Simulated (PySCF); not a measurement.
**Property card for PhCH2CHF2, `c1(CC(F)F)ccccc1`**

Species: PhCH2CHF2, C₈H₈F₂.
Bonds: F1–C2, C2–F3, C2–C4, C4–C5, C5–C6 (aromatic), C6–C7 (aromatic), C7–C8 (aromatic), C8–C9 (aromatic), C9–C10 (aromatic), C5–C10 (aromatic). Hydrogens: H11 on C2; H12, H13 on C4; H14 on C6; H15 on C7; H16 on C8; H17 on C9; H18 on C10.

Structural features include: benzene ring and C–F bond.

**GFN2-xTB geometry**

```yaml
Point_group_of_the_GFN2-xTB_geometry: C1
Rotational_constants_A_B_C_of_the_GFN2-xTB_geometry: 3.292, 0.740, 0.659 GHz
```

**PBE0/pcSseg-1 ground state and GIAO shieldings, non-relativistic (PySCF)**

```yaml
Dipole_moment: 2.14 D
HOMO_energy: -7.40 eV
LUMO_energy: -0.42 eV
HOMO–LUMO_gap: 6.98 eV
Lowest_Hirshfeld_atomic_charge: -0.11 e on F3
Highest_Hirshfeld_atomic_charge: +0.15 e on C2
13C_chemical_shifts_computed_TMS_as_zero_by_class: 139.3 (C5), 135.8 (C6/C10), 134.5 (C7/C9), 133.1 (C8), 124.6 (C2), 47.0 (C4) ppm
1H_chemical_shifts_computed_TMS_as_zero_by_class: 7.69 (H15/H17), 7.63 (H16), 7.61 (H14/H18), 5.94 (H11), 3.12 (H12/H13) ppm
Isotropic_shieldings_of_nuclei_other_than_C_and_H_by_class: 305 (F1/F3) ppm
Mayer_bond_orders_between_heavy_atoms: F1–C2 0.95, C2–F3 0.94, C2–C4 1.00, C4–C5 1.05, C5–C6 1.40, C6–C7 1.44, C7–C8 1.44, C8–C9 1.43, C9–C10 1.44, C10–C5 1.40
```

Monoisotopic mass (most abundant isotopes): 142.0594 u.

The rotational constants make it an asymmetric top with κ = (2B − A − C)/(A − C) = -0.94, nearer the prolate limit (−1). With B = h/(8π²I), that is 505.379 GHz u Å² over I, the principal moments of inertia are 153.5, 682.9 and 766.8 u Å² (most abundant isotopes). The dipole equals about 7.1 × 10⁻³⁰ C·m (1 D = 3.33564 × 10⁻³⁰ C·m).

One conformer (not necessarily the lowest) at the GFN2-xTB geometry, without solvent or vibrations. NMR classes are plain means over equivalent atoms (diastereotopic ones count apart unless rotation or inversion swaps them), as if these changed places fast; in this geometry the members of some classes differ.

Conformer computed: `[F:1][CH:2]([F:3])[CH2:4][c:5]1[cH:6][cH:7][cH:8][cH:9][cH:10]1`: F1–C2–C4–C5 68°, C2–C4–C5–C6 92°.

The PBE0/pcSseg-1 NMR shielding run behind this (18 atoms in its input) took 62 s on one thread (processor not recorded).
